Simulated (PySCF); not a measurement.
Point-charge models of `C#CC[P@@H](=O)C(C)(C)C` against its computed dipole.

Coordinates (GFN2-xTB, Å) and charges (e) from the PBE0/pcSseg-1 density (PySCF):

```tsv
atom	x	y	z	Mulliken	IAO	Hirshfeld	ESP-fitted
C1	2.848	1.062	1.573	-0.3672	-0.2489	-0.1111	-0.5279
C2	2.271	0.063	1.254	+0.1448	-0.0334	-0.0380	+0.1322
C3	1.598	-1.138	0.835	-0.3756	-0.5292	-0.0941	-0.4605
P4	0.694	-0.976	-0.764	+0.9075	+1.4001	+0.4192	+0.7882
O5	0.412	-2.286	-1.357	-0.6130	-0.9266	-0.3968	-0.6583
C6	-0.799	0.107	-0.565	-0.8003	-0.1728	-0.0133	+0.4473
C7	-1.316	0.296	-1.989	-0.1663	-0.4221	-0.1166	-0.5223
C8	-0.446	1.445	0.066	-0.1401	-0.4190	-0.1232	-0.4923
C9	-1.807	-0.668	0.274	-0.1663	-0.4230	-0.1188	-0.5970
H10	3.350	1.936	1.864	+0.0419	+0.2030	+0.0936	+0.3346
H11	2.323	-1.942	0.665	+0.2024	+0.1981	+0.0719	+0.2114
H12	0.883	-1.481	1.591	+0.1905	+0.1820	+0.0662	+0.1762
H13	1.555	-0.179	-1.529	+0.0212	-0.1031	-0.0088	-0.0583
H14	-0.572	0.816	-2.594	+0.1153	+0.1370	+0.0405	+0.1110
H15	-1.511	-0.673	-2.444	+0.1411	+0.1572	+0.0442	+0.1442
H16	-2.236	0.879	-1.994	+0.1217	+0.1423	+0.0455	+0.1462
H17	0.346	1.936	-0.498	+0.1141	+0.1403	+0.0359	+0.1066
H18	-0.105	1.320	1.091	+0.1359	+0.1442	+0.0323	+0.1317
H19	-1.320	2.094	0.070	+0.1196	+0.1420	+0.0440	+0.1299
H20	-1.483	-0.733	1.312	+0.1115	+0.1325	+0.0388	+0.1404
H21	-2.781	-0.181	0.254	+0.1217	+0.1434	+0.0453	+0.1591
H22	-1.916	-1.677	-0.121	+0.1397	+0.1559	+0.0426	+0.1577
```

Question: What dipole does each set of charges give (1 e·Å = 4.803 D), and what does the density give?

Answer: The full density gives (-0.30, 3.11, 1.61) D, 3.52 D in size; dipole vectors point from the negative to the positive end.

```tsv
scheme	μx	μy	μz	size (D)	share of the full size (%)	angle to the full dipole (°)
Mulliken	-1.74	0.75	0.06	1.90	54	64
IAO	0.30	4.24	1.57	4.53	129	11
Hirshfeld	0.13	2.09	1.11	2.36	67	8
ESP-fitted	-0.32	3.13	1.62	3.54	101	0
```

Question: Which set comes closest?

Answer: Length of the difference vector: ESP-fitted 0.03 D, Hirshfeld 1.22 D, IAO 1.28 D, Mulliken 3.17 D. Closest: ESP-fitted. ESP charges are fitted to the potential around the molecule, whose slowest-falling term is the dipole's. The schemes that divide the density aren't constrained to reproduce the dipole.

Question: What is left for the Hirshfeld atoms' own dipoles?

Answer: The shares of the density sum to the whole, so what Σ q r misses lies in dipoles about the nuclei. The atomic dipoles sum to (-0.30, 3.11, 1.61) − (0.13, 2.09, 1.11) = (-0.43, 1.02, 0.50) D, 1.22 D in size.

Question: With the origin at the mean of the coordinates, (0.000, 0.001, -0.137) Å, which are the largest single terms, by size, of the Mulliken dipole along the direction of the full one?

Answer: O5 +7.71, P4 -5.28, C1 -2.61, H11 -1.51, C3 +1.26 D; all 22 atoms together +0.84 D. The single terms depend on the origin, their sum doesn't.

Question: Give the size of the full dipole in other units.

Answer: 3.52 D = 1.383 au = 0.732 e·Å = 11.73 × 10⁻³⁰ C·m.

One conformer (not necessarily the lowest) at the GFN2-xTB geometry, without solvent, vibrations or thermal averaging.

These values come from a run that also computed NMR shieldings. Hardware: an Arm Neoverse V2 with one thread, on a shared host. Cost: 52 s.

The values belong to the conformer `[CH:1]#[C:2][CH2:3][P@@H:4](=[O:5])[C:6]([CH3:7])([CH3:8])[CH3:9]`: C2–C3–P4–O5 161°, C3–P4–C6–C7 172°.
